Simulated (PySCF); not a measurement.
Al2(mu-Br)2(OH)4 (Al2Br2H4O4), SMILES [Al]([Br])([OH])[OH].[OH][Al]([OH])[Br] (of the two monomers; the molecule is their bridged dimer), neutral, multiplicity 1. Atoms are numbered in the order given.

```xyz
12

Al     0.0075    -1.6929     0.0206
Al    -0.0075     1.6929     0.0206
Br     1.7633    -0.0011    -0.0275
O      0.0704    -2.4155     1.5519
H     -0.1063    -3.3457     1.6999
O     -0.0356    -2.6313    -1.3907
H     -0.2073    -2.3658    -2.2932
Br    -1.7633     0.0011    -0.0275
O     -0.0704     2.4155     1.5519
H      0.1063     3.3457     1.6999
O      0.0356     2.6313    -1.3907
H      0.2073     2.3658    -2.2932
```

The structure is a stationary point at PBE0-D3(BJ)/def2-SVP. The isomer is the one that the SMILES or the coordinates give; other isomers of the formula were not compared. Other conformers were not sampled.

Method: B3LYP/pcSseg-1 (PySCF).

GIAO shieldings, no solvent; atoms listed in one row are averaged. δ = σ(ref) − σ: ¹⁷O against H2O (σ = 333.8 ppm); ¹H against TMS (σ = 31.68 ppm), references at their B3LYP-D3(BJ)/def2-TZVP geometries, non-relativistic (without spin–orbit terms, shifts of atoms bonded to Cl or Br come out too high).

```json
[
 {"nucleus": "¹⁷O", "atoms": "O11, O6", "count": "2", "δ (ppm)": "40.3"},
 {"nucleus": "¹⁷O", "atoms": "O4, O9", "count": "2", "δ (ppm)": "27.4"},
 {"nucleus": "¹H", "atoms": "H12, H7", "count": "2", "δ (ppm)": "1.91"},
 {"nucleus": "¹H", "atoms": "H5, H10", "count": "2", "δ (ppm)": "1.78"}
]
```
